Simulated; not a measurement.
Exchange energies: the exact (Fock) value of the Kohn-Sham orbitals and density-functional approximations, in hartree. Species: Hs+ [Rn] 5f14 6d5 7s2; P4+ [Ne] 3s1; Ca [Ar] 4s2; Li2+ 1s1; B2+ [He] 2s1. All-electron calculation, non-relativistic Kohn-Sham, PBE, spin-polarised, spherical densities, point nucleus. Program: a radial shooting solver on a logarithmic mesh with Libxc functionals. Every spin shell is full or empty, so the densities are truly spherical. Functionals are evaluated on that one density, not self-consistently.

functional,Hs+,P4+,Ca,Li2+,B2+
exact,-561.114,-21.2992,-35.1892,-0.931374,-3.21950
LDA,-542.47,-19.514,-32.598,-0.79946,-2.7897
PBEsol,-552.15,-20.519,-34.044,-0.87340,-3.0400
revPBE,-559.59,-21.273,-35.138,-0.92688,-3.2223
RPBE,-559.74,-21.305,-35.184,-0.92897,-3.2317
PW91,-561.25,-21.257,-35.169,-0.91602,-3.1895
PW86,-558.35,-21.405,-35.347,-0.92956,-3.2354
WC,-557.99,-20.932,-34.690,-0.89487,-3.1136
G96,-563.73,-21.317,-35.232,-0.92853,-3.2167
TPSS,-558.29,-21.349,-35.249,-0.93207,-3.2319
revTPSS,-556.13,-21.211,-34.996,-0.93194,-3.2278
SCAN,-560.91,-21.358,-35.285,-0.93205,-3.2176
MS2,-557.23,-21.326,-35.193,-0.93229,-3.2346
Tao-Mo,-556.45,-21.276,-35.110,-0.93232,-3.2362
TASK,-552.00,-20.708,-34.107,-0.93205,-3.1751

Time and hardware: 5 timed runs behind this took 0.06 to 0.32 s of wall time each (median 0.1 s), on one thread (processor not recorded).
